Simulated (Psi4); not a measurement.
Here is a job for Psi4.
```
memory 2 GB

molecule mol {
0 1
F    -0.843028   -1.170729   -0.507699
As    0.013194   -0.005516    0.423912
F     1.416347   -0.120513   -0.564356
F    -0.621699    1.311469   -0.482288
}

set {
  basis 6-31g
  reference rks
}

energy('b3lyp')
print_variables()
```

**Question.** Predict the number of basis functions from Psi4 with B3LYP/6-31G.

**Answer.** 56

**Question.** Estimate the dipole moment that B3LYP/6-31G returns for this input.

**Answer.** 3.43 D

**Question.** Estimate the nuclear repulsion energy that B3LYP/6-31G returns for this input.

**Answer.** 325.7080 Eh

**Question.** Give the total energy at the level B3LYP/6-31G.

**Answer.** -2534.9601 Eh
